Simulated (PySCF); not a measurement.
PySCF job for C2H7NOSi2, SMILES [SiH3]C1=NC[SiH2]O1, PBE/def2-TZVP. The structure is a stationary point at PBE0-D3(BJ)/def2-SVP. The structure was generated by enumeration, and PubChem lists no compound with its InChIKey, so it may never have been made. Other conformers were not sampled.

```python
import numpy as np
from pyscf import gto, scf, dft, lo
from pyscf.data import radii
from pyscf.prop.polarizability import rks as pol

mol = gto.M(
    atom='''
    Si   -0.12917085   -2.41050011    0.00000000
    C     0.13417565   -0.53283095    0.00000000
    N     1.29070522   -0.00091719    0.00000000
    C     1.26399198    1.46254955   -0.00000000
    Si   -0.59037643    1.88183796   -0.00000000
    O    -1.00833346    0.21651919   -0.00000000
    H    -0.91220192   -2.78455926    1.21428302
    H    -0.91220191   -2.78455927   -1.21428303
    H     1.19322956   -3.09167016    0.00000000
    H     1.81048141    1.84088545   -0.87980384
    H     1.81048140    1.84088545    0.87980385
    H    -1.13670065    2.53812156    1.21986134
    H    -1.13670064    2.53812156   -1.21986134
    ''',
    basis='def2-TZVP',
    charge=0,
    spin=0,
    symmetry=True,
    max_memory=1600,
    verbose=4,
)
mf = dft.RKS(mol, xc='pbe').density_fit(auxbasis='def2-universal-jkfit')
mf.grids.level = 3
mf.conv_tol = 1e-10
mf.max_cycle = 100
mf.kernel()
mf.analyze()

# [left out here: the lines that compute and print the populations, bond orders and multipoles]
```

It prints:

```
PySCF version 2.14.0

[INPUT] verbose = 4
[INPUT] num. atoms = 13
[INPUT] num. electrons = 62
[INPUT] charge = 0
[INPUT] spin (= nelec alpha-beta = 2S) = 0
[INPUT] symmetry True subgroup None
[INPUT] Mole.unit = angstrom
[INPUT] Symbol           X                Y                Z      unit          X                Y                Z       unit  Magmom
[INPUT]  1 Si    -0.129170850000  -2.410500110000   0.000000000000 AA   -0.244097529777  -4.555185031134   0.000000000000 Bohr   0.0
[INPUT]  2 C      0.134175650000  -0.532830950000   0.000000000000 AA    0.253555231085  -1.006904566192   0.000000000000 Bohr   0.0
[INPUT]  3 N      1.290705220000  -0.000917190000   0.000000000000 AA    2.439079373346  -0.001733237904   0.000000000000 Bohr   0.0
[INPUT]  4 C      1.263991980000   1.462549550000   0.000000000000 AA    2.388598665847   2.763818093106   0.000000000000 Bohr   0.0
[INPUT]  5 Si    -0.590376430000   1.881837960000   0.000000000000 AA   -1.115649763098   3.556158355210   0.000000000000 Bohr   0.0
[INPUT]  6 O     -1.008333460000   0.216519190000   0.000000000000 AA   -1.905474081635   0.409161969813   0.000000000000 Bohr   0.0
[INPUT]  7 H     -0.912201920000  -2.784559260000   1.214283020000 AA   -1.723811799102  -5.262054379022   2.294662345510 Bohr   0.0
[INPUT]  8 H     -0.912201910000  -2.784559270000  -1.214283030000 AA   -1.723811780205  -5.262054397919  -2.294662364407 Bohr   0.0
[INPUT]  9 H      1.193229560000  -3.091670160000   0.000000000000 AA    2.254877072135  -5.842409869890   0.000000000000 Bohr   0.0
[INPUT] 10 H      1.810481410000   1.840885450000  -0.879803840000 AA    3.421314018516   3.478769327197  -1.662588300941 Bohr   0.0
[INPUT] 11 H      1.810481400000   1.840885450000   0.879803850000 AA    3.421313999619   3.478769327197   1.662588319838 Bohr   0.0
[INPUT] 12 H     -1.136700650000   2.538121560000   1.219861340000 AA   -2.148052914115   4.796354619254   2.305203842545 Bohr   0.0
[INPUT] 13 H     -1.136700640000   2.538121560000  -1.219861340000 AA   -2.148052895218   4.796354619254  -2.305203842545 Bohr   0.0

nuclear repulsion = 354.792495122545
point group symmetry = Cs
symmetry origin: [-9.14383565e-10  6.09588853e-10  7.16272919e-18]
symmetry axis x: [ 1.00000000e+00  3.02415831e-10 -1.50230047e-10]
symmetry axis y: [ 3.02415831e-10 -1.00000000e+00 -3.18948777e-10]
symmetry axis z: [ 1.50230047e-10 -3.18948758e-10  1.00000000e+00]
num. orbitals of irrep A' = 157
num. orbitals of irrep A" = 83
number of shells = 98
number of NR pGTOs = 366
number of NR cGTOs = 240
basis = def2-TZVP
ecp = {}


[settings echo left out]
init E= -789.378143558162
HOMO (A') = -0.300539054298902  LUMO (A") = -0.100035202545271  gap/eV = 5.45599
cycle= 1 E= -788.832861396658  delta_E= 0.545  |g|= 0.781  |ddm|= 2.84
HOMO (A") = -0.118682312899244  LUMO (A') = -0.0167323030499494  gap/eV = 2.77420
cycle= 2 E= -788.390153553242  delta_E= 0.443  |g|= 1.66  |ddm|= 1.86
HOMO (A') = -0.216649926442244  LUMO (A") = -0.0503818778729137  gap/eV = 4.52438
cycle= 3 E= -788.93942129109  delta_E= -0.549  |g|= 0.203  |ddm|= 1.46
HOMO (A') = -0.235567153137957  LUMO (A") = -0.0543357495584145  gap/eV = 4.93156
cycle= 4 E= -788.939690404485  delta_E= -0.000269  |g|= 0.195  |ddm|= 0.232
HOMO (A') = -0.222210609444794  LUMO (A") = -0.0508664504317684  gap/eV = 4.66251
cycle= 5 E= -788.947987627172  delta_E= -0.0083  |g|= 0.0517  |ddm|= 0.145
HOMO (A') = -0.22406775203482  LUMO (A") = -0.0511013567712757  gap/eV = 4.70666
cycle= 6 E= -788.948495943005  delta_E= -0.000508  |g|= 0.0168  |ddm|= 0.0335
HOMO (A') = -0.224209755564338  LUMO (A") = -0.0514265889644125  gap/eV = 4.70167
cycle= 7 E= -788.948563104977  delta_E= -6.72e-05  |g|= 0.00233  |ddm|= 0.0122
HOMO (A') = -0.224035693438978  LUMO (A") = -0.0512923919198398  gap/eV = 4.70058
cycle= 8 E= -788.948564281626  delta_E= -1.18e-06  |g|= 0.000736  |ddm|= 0.00242
HOMO (A') = -0.224057967670959  LUMO (A") = -0.0513056231759883  gap/eV = 4.70083
cycle= 9 E= -788.948564434474  delta_E= -1.53e-07  |g|= 0.000108  |ddm|= 0.000849
HOMO (A') = -0.224064705386695  LUMO (A") = -0.0513189306044506  gap/eV = 4.70065
cycle= 10 E= -788.948564437027  delta_E= -2.55e-09  |g|= 4.79e-05  |ddm|= 0.000131
HOMO (A') = -0.22406306269616  LUMO (A") = -0.0513138248304807  gap/eV = 4.70075
cycle= 11 E= -788.948564437578  delta_E= -5.51e-10  |g|= 2.39e-05  |ddm|= 5.45e-05
HOMO (A') = -0.224064186071445  LUMO (A") = -0.0513155322202312  gap/eV = 4.70073
cycle= 12 E= -788.948564437708  delta_E= -1.3e-10  |g|= 4.81e-06  |ddm|= 1.92e-05
HOMO (A') = -0.224063555678313  LUMO (A") = -0.0513151116558959  gap/eV = 4.70072
cycle= 13 E= -788.948564437713  delta_E= -5.46e-12  |g|= 1.62e-06  |ddm|= 5.62e-06
HOMO (A') = -0.224063958590641  LUMO (A") = -0.0513152736256703  gap/eV = 4.70073
Extra cycle  E= -788.94856443771  delta_E= 3.18e-12  |g|= 4.76e-06  |ddm|= 3.98e-06
converged SCF energy = -788.94856443771
**** SCF Summaries ****
Total Energy =                        -788.948564437710047
[...]
pop of  2 N 3dxy          0.00216
pop of  2 N 3dyz          0.00026
pop of  2 N 3dz^2         0.00295
pop of  2 N 3dxz          0.00241
pop of  2 N 3dx2-y2       0.00316
pop of  2 N 4dxy          0.00006
pop of  2 N 4dyz          0.00011
pop of  2 N 4dz^2         0.00030
pop of  2 N 4dxz          0.00002
pop of  2 N 4dx2-y2       0.00020
pop of  2 N 4f-3          0.00060
pop of  2 N 4f-2          0.00007
pop of  2 N 4f-1          0.00014
pop of  2 N 4f+0          0.00011
pop of  2 N 4f+1          0.00024
pop of  2 N 4f+2          0.00000
pop of  2 N 4f+3          0.00012
pop of  3 C 1s            1.99985
pop of  3 C 2s            1.06542
pop of  3 C 3s            0.00243
pop of  3 C 4s            0.00194
pop of  3 C 5s            0.00017
pop of  3 C 2px           1.19494
pop of  3 C 2py           0.92666
pop of  3 C 2pz           1.14861
pop of  3 C 3px           0.00252
pop of  3 C 3py           0.00429
pop of  3 C 3pz           0.00219
pop of  3 C 4px           0.00059
pop of  3 C 4py           0.00098
pop of  3 C 4pz           0.00039
pop of  3 C 3dxy          0.00291
pop of  3 C 3dyz          0.00182
pop of  3 C 3dz^2         0.00149
pop of  3 C 3dxz          0.00025
pop of  3 C 3dx2-y2       0.00171
pop of  3 C 4dxy          0.00046
pop of  3 C 4dyz          0.00002
pop of  3 C 4dz^2         0.00027
pop of  3 C 4dxz          0.00059
pop of  3 C 4dx2-y2       0.00028
pop of  3 C 4f-3          0.00048
pop of  3 C 4f-2          0.00013
pop of  3 C 4f-1          0.00043
pop of  3 C 4f+0          0.00003
pop of  3 C 4f+1          0.00079
pop of  3 C 4f+2          0.00002
pop of  3 C 4f+3          0.00012
pop of  4 Si 1s           1.99998
pop of  4 Si 2s           1.99956
pop of  4 Si 3s           1.05517
pop of  4 Si 4s           0.00511
pop of  4 Si 5s           0.00035
pop of  4 Si 2px          1.99979
pop of  4 Si 2py          1.99977
pop of  4 Si 2pz          1.99979
pop of  4 Si 3px          0.73229
pop of  4 Si 3py          0.52623
pop of  4 Si 3pz          0.85356
pop of  4 Si 4px          0.00880
pop of  4 Si 4py          0.01012
pop of  4 Si 4pz          0.00957
pop of  4 Si 5px          0.00100
pop of  4 Si 5py          0.00126
pop of  4 Si 5pz          0.00053
pop of  4 Si 6px          0.00011
pop of  4 Si 6py          0.00013
pop of  4 Si 6pz          0.00008
pop of  4 Si 3dxy         0.00501
pop of  4 Si 3dyz         0.01309
pop of  4 Si 3dz^2        0.00617
pop of  4 Si 3dxz         0.00365
pop of  4 Si 3dx2-y2      0.00699
pop of  4 Si 4dxy         0.00204
pop of  4 Si 4dyz         0.00253
pop of  4 Si 4dz^2        0.00104
pop of  4 Si 4dxz         0.00190
pop of  4 Si 4dx2-y2      0.00219
pop of  4 Si 4f-3         0.00019
pop of  4 Si 4f-2         0.00029
pop of  4 Si 4f-1         0.00087
pop of  4 Si 4f+0         0.00017
pop of  4 Si 4f+1         0.00043
pop of  4 Si 4f+2         0.00029
pop of  4 Si 4f+3         0.00046
pop of  5 O 1s            1.99993
pop of  5 O 2s            1.64803
pop of  5 O 3s            0.00326
pop of  5 O 4s            0.00097
pop of  5 O 5s            0.00010
pop of  5 O 2px           1.60237
pop of  5 O 2py           1.49617
pop of  5 O 2pz           1.75657
pop of  5 O 3px           0.00363
pop of  5 O 3py           0.00325
pop of  5 O 3pz           0.00376
pop of  5 O 4px           0.00035
pop of  5 O 4py           0.00088
pop of  5 O 4pz           0.00035
pop of  5 O 3dxy          0.00296
pop of  5 O 3dyz          0.00040
pop of  5 O 3dz^2         0.00238
pop of  5 O 3dxz          0.00217
pop of  5 O 3dx2-y2       0.00275
pop of  5 O 4dxy          0.00022
pop of  5 O 4dyz          0.00014
pop of  5 O 4dz^2         0.00036
pop of  5 O 4dxz          0.00015
pop of  5 O 4dx2-y2       0.00032
pop of  5 O 4f-3          0.00025
pop of  5 O 4f-2          0.00002
pop of  5 O 4f-1          0.00016
pop of  5 O 4f+0          0.00015
pop of  5 O 4f+1          0.00013
pop of  5 O 4f+2          0.00002
pop of  5 O 4f+3          0.00006
pop of  6 H 1s            1.06212
pop of  6 H 2s            0.00356
pop of  6 H 3s            0.00057
pop of  6 H 2px           0.00093
pop of  6 H 2py           0.00021
pop of  6 H 2pz           0.00227
pop of  7 H 1s            1.06212
pop of  7 H 2s            0.00356
pop of  7 H 3s            0.00057
pop of  7 H 2px           0.00093
pop of  7 H 2py           0.00021
pop of  7 H 2pz           0.00227
pop of  8 H 1s            1.05496
pop of  8 H 2s            0.00396
pop of  8 H 3s            0.00053
pop of  8 H 2px           0.00289
pop of  8 H 2py           0.00065
pop of  8 H 2pz           0.00001
pop of  9 H 1s            0.85121
pop of  9 H 2s            0.00407
pop of  9 H 3s            0.00266
pop of  9 H 2px           0.00029
pop of  9 H 2py           0.00015
pop of  9 H 2pz           0.00044
pop of  10 H 1s           0.85121
pop of  10 H 2s           0.00407
pop of  10 H 3s           0.00266
pop of  10 H 2px          0.00029
pop of  10 H 2py          0.00015
pop of  10 H 2pz          0.00044
pop of  11 H 1s           1.08018
pop of  11 H 2s           0.00379
pop of  11 H 3s           0.00085
pop of  11 H 2px          0.00064
pop of  11 H 2py          0.00068
pop of  11 H 2pz          0.00264
pop of  12 H 1s           1.08018
pop of  12 H 2s           0.00379
pop of  12 H 3s           0.00085
pop of  12 H 2px          0.00064
pop of  12 H 2py          0.00068
pop of  12 H 2pz          0.00264
 [note: PySCF takes these on meta-Lowdin orbitals]
 ** Mulliken atomic charges  **
charge of    0Si =      0.42685
charge of    1C =      0.08885
charge of    2N =     -0.27260
charge of    3C =     -0.36279
charge of    4Si =      0.74949
charge of    5O =     -0.53228
charge of    6H =     -0.06966
charge of    7H =     -0.06966
charge of    8H =     -0.06300
charge of    9H =      0.14119
charge of   10H =      0.14119
charge of   11H =     -0.08879
charge of   12H =     -0.08879
Dipole moment(X, Y, Z, Debye): -0.17802,  1.44410,  0.00000
Mulliken charges [ 0.1539  0.096  -0.188  -0.231   0.3025 -0.3072 -0.0161 -0.0161 -0.0064
  0.1294  0.1294 -0.0231 -0.0231] spin [0. 0. 0. 0. 0. 0. 0. 0. 0. 0. 0. 0. 0.]
lowdin charges [ 0.3032 -0.5196  0.093  -0.4139  0.249   0.143  -0.0246 -0.0246 -0.0203
  0.1401  0.1401 -0.0327 -0.0327] spin [0. 0. 0. 0. 0. 0. 0. 0. 0. 0. 0. 0. 0.]
meta_lowdin charges [ 0.4268  0.0889 -0.2726 -0.3628  0.7495 -0.5323 -0.0697 -0.0697 -0.063
  0.1412  0.1412 -0.0888 -0.0888] spin [0. 0. 0. 0. 0. 0. 0. 0. 0. 0. 0. 0. 0.]
IAO charges [ 0.568   0.0606 -0.3045 -0.4576  0.8843 -0.561  -0.0994 -0.0994 -0.0934
  0.1706  0.1706 -0.1195 -0.1195] spin [0. 0. 0. 0. 0. 0. 0. 0. 0. 0. 0. 0. 0.]
bond order Si1-C2: Mayer 0.939, Wiberg (Lowdin) 1.075
bond order Si1-N3: Mayer 0.060, Wiberg (Lowdin) 0.205
bond order C2-N3: Mayer 1.882, Wiberg (Lowdin) 2.199
bond order C2-C4: Mayer 0.029, Wiberg (Lowdin) 0.303
bond order N3-C4: Mayer 0.995, Wiberg (Lowdin) 1.319
bond order C2-Si5: Mayer 0.052, Wiberg (Lowdin) 0.258
bond order N3-Si5: Mayer 0.071, Wiberg (Lowdin) 0.200
bond order C4-Si5: Mayer 1.011, Wiberg (Lowdin) 1.117
bond order Si1-O6: Mayer 0.028, Wiberg (Lowdin) 0.125
bond order C2-O6: Mayer 1.092, Wiberg (Lowdin) 1.633
bond order N3-O6: Mayer 0.066, Wiberg (Lowdin) 0.200
bond order Si5-O6: Mayer 1.041, Wiberg (Lowdin) 1.330
bond order Si1-H7: Mayer 0.939, Wiberg (Lowdin) 0.947
bond order Si1-H8: Mayer 0.939, Wiberg (Lowdin) 0.947
bond order Si1-H9: Mayer 0.952, Wiberg (Lowdin) 0.950
bond order C4-H10: Mayer 0.931, Wiberg (Lowdin) 0.864
bond order C4-H11: Mayer 0.931, Wiberg (Lowdin) 0.864
bond order Si5-H12: Mayer 0.926, Wiberg (Lowdin) 0.938
bond order Si5-H13: Mayer 0.926, Wiberg (Lowdin) 0.938
dipole / D [-0.178   1.4441  0.    ] traceless quadrupole (Buckingham) / D A [[-6.3528  3.3019  0.    ]
 [ 3.3019  6.6516  0.    ]
 [ 0.      0.     -0.2988]]
ESP charges [-0.0283  0.6362 -0.5464 -0.0852  0.3275 -0.3908 -0.0086 -0.0086 -0.0072
  0.1069  0.1069 -0.0512 -0.0512]
Isotropic polarizability 88.5567157854
Polarizability anisotropy 36.4735170551
```

The run converged.

Cost: about 100 core-seconds (a rough figure).
